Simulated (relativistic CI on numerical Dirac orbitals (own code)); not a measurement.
## Calculated levels, Bk⁴⁶⁺

Computed by Dirac-Coulomb-Breit CI, orbitals from a KLI potential per configuration, model QED, unscaled Slater integrals (own radial code, finite nucleus).

Configuration list (outside the closed core [Ar] 3d10): 4s²4p⁶4d¹⁰4f⁵, 4s²4p⁶4d⁹4f⁶, 4s²4p⁶4d¹⁰4f⁴5s, 4s²4p⁵4d¹⁰4f⁶, 4s²4p⁶4d¹⁰4f⁴5p, 4s²4p⁶4d¹⁰4f³5s², 4s4p⁶4d¹⁰4f⁶, 4s²4p⁶4d¹⁰4f³5s5p, 4s²4p⁶4d¹⁰4f⁴5d, 4s²4p⁶4d¹⁰4f³5p², 4s²4p⁶4d¹⁰4f³5s5d, 4p⁶4d¹⁰4f⁷, 4s²4p⁶4d¹⁰4f⁴6p. Levels of other configurations are missing.

```
No.  Configuration  Term     J  E (cm⁻¹)   %  Next component (%)  jj configuration (%)
 41  4s²4p⁶4d¹⁰4f⁵   ⁴D°   7/2    367495  24              19 ⁴F°  4f5/2^3 4f7/2^2 (76)
 42  4s²4p⁶4d¹⁰4f⁵   ⁴G°   5/2    367622  38              26 ⁶P°  4f5/2^3 4f7/2^2 (90)
 43  4s²4p⁶4d¹⁰4f⁵   ²H°  11/2    373648  41              20 ⁴I°  4f5/2^3 4f7/2^2 (90)
 44  4s²4p⁶4d¹⁰4f⁵   ²D°   3/2    378347  26              18 ⁴F°  4f5/2^3 4f7/2^2 (93)
 45  4s²4p⁶4d¹⁰4f⁵   ⁴H°   7/2    378784  27              22 ²G°  4f5/2^3 4f7/2^2 (88)
 46  4s²4p⁶4d¹⁰4f⁵   ⁴F°   9/2    386351  25              21 ²G°  4f5/2^3 4f7/2^2 (82)
 47  4s²4p⁶4d¹⁰4f⁵   ²H°  11/2    386759  29              24 ⁴H°  4f5/2^3 4f7/2^2 (86)
 48  4s²4p⁶4d¹⁰4f⁵   ²D°   5/2    390586  34              31 ⁴F°  4f5/2^3 4f7/2^2 (93)
 49  4s²4p⁶4d¹⁰4f⁵   ⁴G°   7/2    392331  31              21 ²F°  4f5/2^3 4f7/2^2 (80)
 50  4s²4p⁶4d¹⁰4f⁵   ²I°  13/2    395551  31              21 ⁴H°  4f5/2^3 4f7/2^2 (90)
 51  4s²4p⁶4d¹⁰4f⁵   ⁶H°  13/2    417589  35              14 ⁴L°  4f5/2^2 4f7/2^3 (59)
 52  4s²4p⁶4d¹⁰4f⁵   ⁴D°   3/2    417843  36              19 ⁴F°  4f5/2^3 4f7/2^2 (69)
 53  4s²4p⁶4d¹⁰4f⁵   ⁴P°   1/2    420268  54              32 ⁴D°  4f5/2^3 4f7/2^2 (92)
 54  4s²4p⁶4d¹⁰4f⁵   ⁴I°  11/2    422349  29              20 ⁶H°  4f5/2^2 4f7/2^3 (73)
 55  4s²4p⁶4d¹⁰4f⁵   ⁶H°  15/2    422513  36              22 ⁴M°  4f5/2^2 4f7/2^3 (87)
 56  4s²4p⁶4d¹⁰4f⁵   ⁴G°   9/2    423135  23              21 ²H°  4f5/2^3 4f7/2^2 (74)
 57  4s²4p⁶4d¹⁰4f⁵   ⁶P°   7/2    429940  31              19 ²G°  4f5/2^3 4f7/2^2 (59)
 58  4s²4p⁶4d¹⁰4f⁵   ⁴K°  17/2    437608  54              22 ⁴M°  4f5/2^2 4f7/2^3 (65)
 59  4s²4p⁶4d¹⁰4f⁵   ⁴G°   5/2    443646  37              32 ⁴F°  4f5/2^2 4f7/2^3 (90)
 60  4s²4p⁶4d¹⁰4f⁵   ⁴H°   7/2    447426  32              19 ⁶F°  4f5/2^2 4f7/2^3 (80)
 61  4s²4p⁶4d¹⁰4f⁵   ²K°  13/2    450309  22              20 ⁴H°  4f5/2^3 4f7/2^2 (62)
 62  4s²4p⁶4d¹⁰4f⁵   ²G°   9/2    451757  33              20 ⁴H°  4f5/2^2 4f7/2^3 (65)
 63  4s²4p⁶4d¹⁰4f⁵   ⁴H°  11/2    452196  19              16 ²H°  4f5/2^3 4f7/2^2 (57)
 64  4s²4p⁶4d¹⁰4f⁵   ⁴M°  19/2    454148  59              27 ²M°  4f5/2^2 4f7/2^3 (97)
 65  4s²4p⁶4d¹⁰4f⁵   ⁴K°  15/2    457220  48              20 ⁴L°  4f5/2^2 4f7/2^3 (81)
 66  4s²4p⁶4d¹⁰4f⁵   ²H°   9/2    461882  24              22 ⁴G°  4f5/2^2 4f7/2^3 (54)
 67  4s²4p⁶4d¹⁰4f⁵   ⁴K°  17/2    462846  32              21 ²M°  4f5/2^2 4f7/2^3 (52)
 68  4s²4p⁶4d¹⁰4f⁵   ⁴D°   3/2    466868  32              15 ⁴F°  4f5/2^2 4f7/2^3 (71)
 69  4s²4p⁶4d¹⁰4f⁵   ⁴M°  21/2    467225  52              48 ²O°  4f5/2^2 4f7/2^3 (94)
 70  4s²4p⁶4d¹⁰4f⁵   ⁴I°   9/2    468944  27              25 ⁴G°  4f5/2^2 4f7/2^3 (68)
 71  4s²4p⁶4d¹⁰4f⁵   ⁴L°  19/2    469606  52              36 ²N°  4f5/2^2 4f7/2^3 (98)
 72  4s²4p⁶4d¹⁰4f⁵   ⁴P°   1/2    470846  64              23 ⁴D°  4f5/2^2 4f7/2^3 (89)
 73  4s²4p⁶4d¹⁰4f⁵   ⁴D°   7/2    472661  34              22 ⁴F°  4f5/2^2 4f7/2^3 (55)
 74  4s²4p⁶4d¹⁰4f⁵   ⁴D°   5/2    475568  26              18 ⁴G°  4f5/2^2 4f7/2^3 (51)
 75  4s²4p⁶4d¹⁰4f⁵   ⁴H°  11/2    479977  26              23 ⁴G°  4f5/2^2 4f7/2^3 (67)
 76  4s²4p⁶4d¹⁰4f⁵   ⁴F°   5/2    482365  21              20 ⁴D°  4f5/2^2 4f7/2^3 (52)
 77  4s²4p⁶4d¹⁰4f⁵   ⁴K°  15/2    482842  35              24 ⁴I°  4f5/2^3 4f7/2^2 (55)
 78  4s²4p⁶4d¹⁰4f⁵   ²L°  17/2    483946  41              40 ²M°  4f5/2^2 4f7/2^3 (87)
 79  4s²4p⁶4d¹⁰4f⁵   ²I°  13/2    486512  27              25 ⁴H°  4f5/2^3 4f7/2^2 (69)
 80  4s²4p⁶4d¹⁰4f⁵   ²K°  13/2    487017  38              36 ⁴H°  4f5/2^2 4f7/2^3 (81)
 81  4s²4p⁶4d¹⁰4f⁵   ⁴G°  11/2    490181  23              18 ²H°  4f5/2^2 4f7/2^3 (53)
 82  4s²4p⁶4d¹⁰4f⁵   ⁴H°   9/2    492456  26              23 ⁴F°  4f5/2^3 4f7/2^2 (85)
 83  4s²4p⁶4d¹⁰4f⁵   ⁴F°   7/2    494847  34              33 ⁴H°  4f5/2^2 4f7/2^3 (82)
 84  4s²4p⁶4d¹⁰4f⁵   ²H°  11/2    495277  24              23 ²I°  4f5/2^2 4f7/2^3 (50)
 85  4s²4p⁶4d¹⁰4f⁵   ⁴F°   3/2    495738  22              21 ⁶P°  4f5/2^2 4f7/2^3 (55)
```

Energies count from the lowest computed level; ° marks odd parity. Filled j subshells are mostly left out of the jj labels.

The mean weight of the leading LS term, summed over parents, in these 45 levels is 34 %, and that of the leading jj configuration (from the same eigenvectors) 74 %, so jj coupling describes them better and the LS labels are nominal.

At this charge energies of transitions that change n are usually good to better than 1 %, and those within a shell (Δn = 0) to a few per cent.

LS names give the leading component of a level, which can be under half, so a name can repeat, a term be missing and a line seem to break the LS rules.

The calculation behind this took 8.5 s of wall time on one thread (processor not recorded).
